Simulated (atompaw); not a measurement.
einsteinium (Es) PAW (atompaw): all-electron and pseudo phase curves

```
Element                 : Es (Z = 99)
Generator               : atompaw 4.2.0.5
Type                    : PAW
Functional              : PBEsol
Relativity              : scalar-relativistic
Frozen core             : [Rn]
Valence charge          : 13
Reference configuration : 5f11 6d0 7s1.5 7p0.5
Partial waves           : 7s (bound): rc 3.00 bohr; 7s channel at 1.7 Ry: rc 3.00 bohr; 7p (bound): rc 3.00 bohr; 7p channel at 0.85 Ry: rc 3.00 bohr; 6d (bound, empty): rc 3.00 bohr; 6d channel at 0.3 Ry: rc 3.00 bohr; 5f (bound): rc 1.05 bohr; 5f channel at 0.95 Ry: rc 1.05 bohr
Local potential         : vpsmatchnc scheme with l = 4 at 0 Ry, radius 2.70 bohr
Core correction         : smooth core density matched at 1.65 bohr
Augmentation charge     : sinc compensation charge, radius 2.45 bohr; PAW radius 3.00 bohr; waves and projectors: custom polynom2 7 10 vanderbiltortho
```

The phase is arctan(r·u′/u) with u = r·R(r), unwrapped; energies in Ry, scanned from -2 to 5 Ry. A pole is an energy at which the radial function vanishes at the test radius. The pseudo phase is shifted by a multiple of π to meet the all-electron one at the reference energy, and phase errors are pseudo minus all-electron; the curves can meet again beyond the range given. Levels narrower than the energy grid can be missing from the lists of poles.

```json
{"channel": "s", "radius (bohr)": "3.02", "reference energy (Ry)": "-0.34", "poles, all-electron": "1.82", "poles, pseudo": "1.82, 4.43", "unbroken range about the reference energy with phases within 0.05 rad": "below 3.5", "phase error 1 Ry above the reference energy (rad)": "-0.001"}
{"channel": "p", "radius (bohr)": "3.02", "reference energy (Ry)": "-0.09", "poles, all-electron": "-1.74, 3.67", "poles, pseudo": "-1.86, 2.20, 4.72", "unbroken range about the reference energy with phases within 0.05 rad": "-1.7 to 1.9", "phase error 1 Ry above the reference energy (rad)": "-0.000"}
{"channel": "d", "radius (bohr)": "3.02", "reference energy (Ry)": "-0.10", "poles, all-electron": "0.81", "poles, pseudo": "0.81, 4.66", "unbroken range about the reference energy with phases within 0.05 rad": "below 2.4", "phase error 1 Ry above the reference energy (rad)": "-0.000"}
{"channel": "f", "radius (bohr)": "3.02", "reference energy (Ry)": "-0.41", "poles, all-electron": "-0.36, 3.71", "poles, pseudo": "-0.36, 3.72", "unbroken range about the reference energy with phases within 0.05 rad": "the whole range", "phase error 1 Ry above the reference energy (rad)": "+0.000"}
```

A Bessel basis up to 400 Ry misses an occupied level by 0.48 Ry, so cutoffs were not judged. Note: ghost states, extra bound levels that the all-electron valence spectrum of the same l lacks: s at -101.7 eV, p at -27.2 eV (other channels not judged).

Phases in the d channel:

```json
{"E (Ry)": "-2.00", "all-electron": "1.319", "pseudo": "1.319"}
{"E (Ry)": "-1.52", "all-electron": "1.272", "pseudo": "1.272"}
{"E (Ry)": "-1.04", "all-electron": "1.183", "pseudo": "1.183"}
{"E (Ry)": "-0.56", "all-electron": "0.933", "pseudo": "0.933"}
{"E (Ry)": "-0.08", "all-electron": "-0.467", "pseudo": "-0.467"}
{"E (Ry)": "0.40", "all-electron": "-1.396", "pseudo": "-1.396"}
{"E (Ry)": "0.88", "all-electron": "-1.591", "pseudo": "-1.591"}
{"E (Ry)": "1.36", "all-electron": "-1.694", "pseudo": "-1.695"}
{"E (Ry)": "1.84", "all-electron": "-1.792", "pseudo": "-1.798"}
{"E (Ry)": "2.32", "all-electron": "-1.941", "pseudo": "-1.969"}
{"E (Ry)": "2.80", "all-electron": "-2.313", "pseudo": "-2.536"}
{"E (Ry)": "3.28", "all-electron": "-3.505", "pseudo": "-4.038"}
{"E (Ry)": "3.76", "all-electron": "-4.257", "pseudo": "-4.481"}
{"E (Ry)": "4.24", "all-electron": "-4.476", "pseudo": "-4.630"}
{"E (Ry)": "4.72", "all-electron": "-4.573", "pseudo": "-4.723"}
```

The atompaw run behind this took 26 s on one thread (processor not recorded).
